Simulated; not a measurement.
# Molecular dynamics of ClFGeH2

Input:

```yaml
crystal:
  periodic: [false, false, false]
  atoms:
    - { symbol: Ge, position_ang: [-0.259366, 0.041076, 0.342295] }
    - { symbol: H, position_ang: [0.972884, -0.0658, 1.40123] }
    - { symbol: F, position_ang: [1.74317, -0.008893, 0.363432] }
    - { symbol: H, position_ang: [-0.572913, 1.198232, -0.641883] }
    - { symbol: Cl, position_ang: [-0.883375, -1.711313, -0.757074] }
basis:
  gaussian: { orbitals: def2-SVP }
hamiltonian:
  xc: pbe0
md:
  timestep: 0.5
  n_steps: 200
  ensemble: nve
  temperature: 100.0
  initial_velocities: maxwell_boltzmann
  seed: 11832
```

Launched with:

```bash
$ dft run input.yaml --threads 1 --pin off --max-ram 2048MiB --backend cpu --events-out ev --progress --plain --runs-dir out
```

It starts at the highest image of a converged band, a first-order saddle point between two minima.

Output, in part (one step line in 3, the closing report, with atoms numbered from 0):

```
md step     0: t =     0.00 fs  T =   100.0 K  F+E_penalty+E_count = -71762.61380807 eV  E_kin = 0.038778 eV  conserved = -71762.57503007 eV  (26 SCF iters)
md step     3: t =     1.50 fs  T =    84.3 K  F+E_penalty+E_count = -71762.60766766 eV  E_kin = 0.032688 eV  conserved = -71762.57497949 eV  (25 SCF iters)
md step     6: t =     3.00 fs  T =    55.4 K  F+E_penalty+E_count = -71762.59636358 eV  E_kin = 0.021492 eV  conserved = -71762.57487176 eV  (24 SCF iters)
md step     9: t =     4.50 fs  T =    48.0 K  F+E_penalty+E_count = -71762.59345954 eV  E_kin = 0.018598 eV  conserved = -71762.57486189 eV  (24 SCF iters)
md step    12: t =     6.00 fs  T =    65.2 K  F+E_penalty+E_count = -71762.60024731 eV  E_kin = 0.025288 eV  conserved = -71762.57495961 eV  (25 SCF iters)
md step    15: t =     7.50 fs  T =    76.1 K  F+E_penalty+E_count = -71762.60450894 eV  E_kin = 0.029493 eV  conserved = -71762.57501634 eV  (25 SCF iters)
md step    18: t =     9.00 fs  T =    60.7 K  F+E_penalty+E_count = -71762.59850602 eV  E_kin = 0.023535 eV  conserved = -71762.57497062 eV  (24 SCF iters)
md step    21: t =    10.50 fs  T =    32.9 K  F+E_penalty+E_count = -71762.58764859 eV  E_kin = 0.012759 eV  conserved = -71762.57488933 eV  (27 SCF iters)
md step    24: t =    12.00 fs  T =    20.0 K  F+E_penalty+E_count = -71762.58259206 eV  E_kin = 0.007741 eV  conserved = -71762.57485127 eV  (24 SCF iters)
md step    27: t =    13.50 fs  T =    35.1 K  F+E_penalty+E_count = -71762.58847567 eV  E_kin = 0.013592 eV  conserved = -71762.57488397 eV  (25 SCF iters)
md step    30: t =    15.00 fs  T =    67.4 K  F+E_penalty+E_count = -71762.60110064 eV  E_kin = 0.026153 eV  conserved = -71762.57494731 eV  (26 SCF iters)
md step    33: t =    16.50 fs  T =    97.3 K  F+E_penalty+E_count = -71762.61269188 eV  E_kin = 0.037745 eV  conserved = -71762.57494718 eV  (26 SCF iters)
md step    36: t =    18.00 fs  T =   128.2 K  F+E_penalty+E_count = -71762.62455044 eV  E_kin = 0.049732 eV  conserved = -71762.57481874 eV  (30 SCF iters)
md step    39: t =    19.50 fs  T =   206.1 K  F+E_penalty+E_count = -71762.65456024 eV  E_kin = 0.079920 eV  conserved = -71762.57463999 eV  (31 SCF iters)
md step    42: t =    21.00 fs  T =   394.8 K  F+E_penalty+E_count = -71762.72763278 eV  E_kin = 0.153112 eV  conserved = -71762.57452100 eV  (27 SCF iters)
md step    45: t =    22.50 fs  T =   743.4 K  F+E_penalty+E_count = -71762.86270779 eV  E_kin = 0.288272 eV  conserved = -71762.57443611 eV  (30 SCF iters)
md step    48: t =    24.00 fs  T =  1291.8 K  F+E_penalty+E_count = -71763.07532535 eV  E_kin = 0.500930 eV  conserved = -71762.57439508 eV  (30 SCF iters)
md step    51: t =    25.50 fs  T =  2067.3 K  F+E_penalty+E_count = -71763.37628873 eV  E_kin = 0.801664 eV  conserved = -71762.57462432 eV  (30 SCF iters)
md step    54: t =    27.00 fs  T =  3019.7 K  F+E_penalty+E_count = -71763.74626053 eV  E_kin = 1.170962 eV  conserved = -71762.57529818 eV  (28 SCF iters)
md step    57: t =    28.50 fs  T =  3974.3 K  F+E_penalty+E_count = -71764.11728528 eV  E_kin = 1.541156 eV  conserved = -71762.57612891 eV  (28 SCF iters)
md step    60: t =    30.00 fs  T =  4714.3 K  F+E_penalty+E_count = -71764.40473067 eV  E_kin = 1.828113 eV  conserved = -71762.57661724 eV  (28 SCF iters)
md step    63: t =    31.50 fs  T =  5121.9 K  F+E_penalty+E_count = -71764.56275572 eV  E_kin = 1.986158 eV  conserved = -71762.57659783 eV  (28 SCF iters)
md step    66: t =    33.00 fs  T =  5228.1 K  F+E_penalty+E_count = -71764.60361989 eV  E_kin = 2.027342 eV  conserved = -71762.57627822 eV  (30 SCF iters)
md step    69: t =    34.50 fs  T =  5147.8 K  F+E_penalty+E_count = -71764.57222048 eV  E_kin = 1.996210 eV  conserved = -71762.57601087 eV  (30 SCF iters)
md step    72: t =    36.00 fs  T =  4971.2 K  F+E_penalty+E_count = -71764.50368259 eV  E_kin = 1.927718 eV  conserved = -71762.57596489 eV  (30 SCF iters)
md step    75: t =    37.50 fs  T =  4712.2 K  F+E_penalty+E_count = -71764.40332387 eV  E_kin = 1.827284 eV  conserved = -71762.57604021 eV  (30 SCF iters)
md step    78: t =    39.00 fs  T =  4338.8 K  F+E_penalty+E_count = -71764.25863648 eV  E_kin = 1.682519 eV  conserved = -71762.57611738 eV  (30 SCF iters)
md step    81: t =    40.50 fs  T =  3814.4 K  F+E_penalty+E_count = -71764.05532200 eV  E_kin = 1.479147 eV  conserved = -71762.57617508 eV  (30 SCF iters)
md step    84: t =    42.00 fs  T =  3111.7 K  F+E_penalty+E_count = -71763.78280474 eV  E_kin = 1.206664 eV  conserved = -71762.57614112 eV  (30 SCF iters)
md step    87: t =    43.50 fs  T =  2247.8 K  F+E_penalty+E_count = -71763.44740537 eV  E_kin = 0.871668 eV  conserved = -71762.57573705 eV  (30 SCF iters)
md step    90: t =    45.00 fs  T =  1379.8 K  F+E_penalty+E_count = -71763.10982522 eV  E_kin = 0.535057 eV  conserved = -71762.57476871 eV  (30 SCF iters)
md step    93: t =    46.50 fs  T =   842.5 K  F+E_penalty+E_count = -71762.90071245 eV  E_kin = 0.326716 eV  conserved = -71762.57399621 eV  (31 SCF iters)
md step    96: t =    48.00 fs  T =   886.0 K  F+E_penalty+E_count = -71762.91797569 eV  E_kin = 0.343559 eV  conserved = -71762.57441631 eV  (30 SCF iters)
md step    99: t =    49.50 fs  T =  1380.6 K  F+E_penalty+E_count = -71763.11069660 eV  E_kin = 0.535382 eV  conserved = -71762.57531418 eV  (29 SCF iters)
md step   102: t =    51.00 fs  T =  2022.8 K  F+E_penalty+E_count = -71763.36011641 eV  E_kin = 0.784388 eV  conserved = -71762.57572806 eV  (29 SCF iters)
md step   105: t =    52.50 fs  T =  2649.7 K  F+E_penalty+E_count = -71763.60325842 eV  E_kin = 1.027514 eV  conserved = -71762.57574414 eV  (29 SCF iters)
md step   108: t =    54.00 fs  T =  3245.2 K  F+E_penalty+E_count = -71763.83409617 eV  E_kin = 1.258412 eV  conserved = -71762.57568444 eV  (30 SCF iters)
md step   111: t =    55.50 fs  T =  3829.2 K  F+E_penalty+E_count = -71764.06060120 eV  E_kin = 1.484903 eV  conserved = -71762.57569811 eV  (29 SCF iters)
md step   114: t =    57.00 fs  T =  4397.0 K  F+E_penalty+E_count = -71764.28091153 eV  E_kin = 1.705086 eV  conserved = -71762.57582551 eV  (29 SCF iters)
md step   117: t =    58.50 fs  T =  4900.6 K  F+E_penalty+E_count = -71764.47638637 eV  E_kin = 1.900348 eV  conserved = -71762.57603797 eV  (29 SCF iters)
md step   120: t =    60.00 fs  T =  5257.6 K  F+E_penalty+E_count = -71764.61502407 eV  E_kin = 2.038783 eV  conserved = -71762.57624113 eV  (29 SCF iters)
md step   123: t =    61.50 fs  T =  5382.5 K  F+E_penalty+E_count = -71764.66355264 eV  E_kin = 2.087240 eV  conserved = -71762.57631259 eV  (28 SCF iters)
md step   126: t =    63.00 fs  T =  5225.1 K  F+E_penalty+E_count = -71764.60237914 eV  E_kin = 2.026184 eV  conserved = -71762.57619485 eV  (28 SCF iters)
md step   129: t =    64.50 fs  T =  4793.0 K  F+E_penalty+E_count = -71764.43456110 eV  E_kin = 1.858627 eV  conserved = -71762.57593399 eV  (28 SCF iters)
md step   132: t =    66.00 fs  T =  4150.9 K  F+E_penalty+E_count = -71764.18524896 eV  E_kin = 1.609643 eV  conserved = -71762.57560627 eV  (28 SCF iters)
md step   135: t =    67.50 fs  T =  3402.3 K  F+E_penalty+E_count = -71763.89460632 eV  E_kin = 1.319343 eV  conserved = -71762.57526328 eV  (30 SCF iters)
md step   138: t =    69.00 fs  T =  2666.2 K  F+E_penalty+E_count = -71763.60887046 eV  E_kin = 1.033903 eV  conserved = -71762.57496725 eV  (29 SCF iters)
md step   141: t =    70.50 fs  T =  2045.8 K  F+E_penalty+E_count = -71763.36811489 eV  E_kin = 0.793306 eV  conserved = -71762.57480851 eV  (30 SCF iters)
md step   144: t =    72.00 fs  T =  1594.1 K  F+E_penalty+E_count = -71763.19296436 eV  E_kin = 0.618148 eV  conserved = -71762.57481602 eV  (31 SCF iters)
md step   147: t =    73.50 fs  T =  1304.2 K  F+E_penalty+E_count = -71763.08065046 eV  E_kin = 0.505737 eV  conserved = -71762.57491306 eV  (31 SCF iters)
md step   150: t =    75.00 fs  T =  1138.1 K  F+E_penalty+E_count = -71763.01628299 eV  E_kin = 0.441345 eV  conserved = -71762.57493788 eV  (31 SCF iters)
md step   153: t =    76.50 fs  T =  1084.6 K  F+E_penalty+E_count = -71762.99536946 eV  E_kin = 0.420594 eV  conserved = -71762.57477566 eV  (31 SCF iters)
md step   156: t =    78.00 fs  T =  1191.5 K  F+E_penalty+E_count = -71763.03667319 eV  E_kin = 0.462042 eV  conserved = -71762.57463130 eV  (30 SCF iters)
md step   159: t =    79.50 fs  T =  1496.0 K  F+E_penalty+E_count = -71763.15501316 eV  E_kin = 0.580117 eV  conserved = -71762.57489624 eV  (29 SCF iters)
md step   162: t =    81.00 fs  T =  1913.4 K  F+E_penalty+E_count = -71763.31741414 eV  E_kin = 0.741980 eV  conserved = -71762.57543461 eV  (31 SCF iters)
md step   165: t =    82.50 fs  T =  2284.1 K  F+E_penalty+E_count = -71763.46145329 eV  E_kin = 0.885746 eV  conserved = -71762.57570721 eV  (31 SCF iters)
md step   168: t =    84.00 fs  T =  2534.8 K  F+E_penalty+E_count = -71763.55851597 eV  E_kin = 0.982946 eV  conserved = -71762.57557019 eV  (31 SCF iters)
md step   171: t =    85.50 fs  T =  2724.9 K  F+E_penalty+E_count = -71763.63195016 eV  E_kin = 1.056679 eV  conserved = -71762.57527144 eV  (31 SCF iters)
md step   174: t =    87.00 fs  T =  2968.8 K  F+E_penalty+E_count = -71763.72629973 eV  E_kin = 1.151253 eV  conserved = -71762.57504644 eV  (31 SCF iters)
md step   177: t =    88.50 fs  T =  3352.3 K  F+E_penalty+E_count = -71763.87495374 eV  E_kin = 1.299939 eV  conserved = -71762.57501484 eV  (30 SCF iters)
md step   180: t =    90.00 fs  T =  3888.0 K  F+E_penalty+E_count = -71764.08290601 eV  E_kin = 1.507681 eV  conserved = -71762.57522515 eV  (28 SCF iters)
md step   183: t =    91.50 fs  T =  4498.4 K  F+E_penalty+E_count = -71764.32008259 eV  E_kin = 1.744405 eV  conserved = -71762.57567795 eV  (28 SCF iters)
md step   186: t =    93.00 fs  T =  5021.7 K  F+E_penalty+E_count = -71764.52356647 eV  E_kin = 1.947321 eV  conserved = -71762.57624591 eV  (28 SCF iters)
md step   189: t =    94.50 fs  T =  5266.6 K  F+E_penalty+E_count = -71764.61887674 eV  E_kin = 2.042276 eV  conserved = -71762.57660046 eV  (25 SCF iters)
md step   192: t =    96.00 fs  T =  5127.5 K  F+E_penalty+E_count = -71764.56486968 eV  E_kin = 1.988335 eV  conserved = -71762.57653511 eV  (25 SCF iters)
md step   195: t =    97.50 fs  T =  4646.3 K  F+E_penalty+E_count = -71764.37806252 eV  E_kin = 1.801724 eV  conserved = -71762.57633850 eV  (25 SCF iters)
md step   198: t =    99.00 fs  T =  3928.0 K  F+E_penalty+E_count = -71764.09931573 eV  E_kin = 1.523218 eV  conserved = -71762.57609768 eV  (29 SCF iters)
md step   200: t =   100.00 fs  T =  3376.9 K  F+E_penalty+E_count = -71763.88528648 eV  E_kin = 1.309495 eV  conserved = -71762.57579144 eV  (25 SCF iters)
Total energy: -71763.88530752 eV, -2637.2741417427 hartree
Atom 0 at    -0.177757     0.065535     0.380158 Å, force    -7.720250     1.023488    -1.902691 eV/Å
Atom 1 at    -1.087485    -0.462260     1.478541 Å, force     0.503805     0.767708     0.997326 eV/Å
Atom 2 at     1.375018    -0.089578     0.187005 Å, force     7.495865    -0.634896     0.167849 eV/Å
Atom 3 at    -0.396081     1.476621    -0.472708 Å, force    -0.181789    -1.353254     1.179232 eV/Å
Atom 4 at    -0.799717    -1.714827    -0.747106 Å, force    -0.097631     0.196954    -0.441716 eV/Å
Dipole moment:    -0.113616     0.452146     0.433907 e Å
```

All steps were run. The conserved energy stayed within 0.33 meV per atom of its start (net change -0.15 meV per atom), so the integration is sound. The kinetic energy rose, since the run started high on the potential surface and went downhill. A run of 0.1 ps of so small a system gives no equilibrium averages. The orbitals stay closed-shell, which can raise the energy where a bond breaks towards radicals; this wasn't checked here.

Between its relaxed ends the band would form H2–F3 and break Ge1–H2, Ge1–F3. These pairs go: H2–F3 1.29 → 2.81 Å, Ge1–H2 1.63 → 1.52 Å, Ge1–F3 2.00 → 1.57 Å. In the last frame they stand as before the step (other bonds may differ from the relaxed reactants and products). It ends as one piece, ClFGeH2. Pairs count as bonded within 1.25 times the sum of covalent radii (0.12 Å more for H–H).

Last frame:

```xyz
5
Properties=species:S:1:pos:R:3
Ge -0.178 0.066 0.380
H -1.087 -0.462 1.478
F 1.375 -0.090 0.187
H -0.396 1.477 -0.473
Cl -0.800 -1.715 -0.747
```

The run took 6 min on 1 thread of Intel(R) Xeon(R) Platinum 8488C (Sapphire Rapids), on a shared host, peak memory 0.16 GiB.
